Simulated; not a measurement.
Reactions of C₂H₅NSe (`CN=C[SeH]`).

Computed with an electronic-structure code on PBE0-D4/def2-TZVP structures; ΔE is electronic, products minus reactants. CBS: MP2 limit from def2 TZ/QZ plus the TZ coupled-cluster correction, frozen cores. This one scheme is used for every species. Double bonds are as drawn, so ΔE can hold a change between cis and trans. For Se outer-core shells are correlated without core-valence functions, which leaves a few kJ/mol of doubt a bond. Scalar relativity is left out up to krypton. One conformer a species, not always the lowest. Close contacts that the SMILES don't draw, and that count in the energies: Al···Cl 2.46 Å in `Cl[CH2][AlH][Cl]`.

Problem. Order these by ΔE at CCSD(T)/CBS, lowest first. (Estimate.)
A. `C/N=C/[SeH]` + `CO[SiH2]N` → `CO[SiH2][SeH]` + `C/N=C\N`
B. `C/N=C/[SeH]` + `CC(O)(F)CF` → `C/N=C\[Se]C` + `OC(F)CF`
C. `C/N=C/[SeH]` + `C=C(F)[SiH3]` → `C=C(F)[SiH2][SeH]` + `C=NC`
D. `C/N=C/[SeH]` + `Cl[CH2][AlH][Cl]` → `Cl[CH2][AlH][SeH]` + `C/N=C/Cl`

Solution. C (-92.2 kJ/mol), A (-10.2 kJ/mol), B (+17.3 kJ/mol), D (+65.5 kJ/mol).

Largest T1 diagnostic: 0.013, for `C=C(F)[SiH3]`.

Wall times of runs on species here: PBE0-D4/def2-TZVP vibrational analysis (8 runs), 58 s to 3.3 min each. They ran on 2 to 4 threads of various AMD EPYC, Arm Neoverse and Intel Xeon processors (where recorded). Some shared hosts; development build.
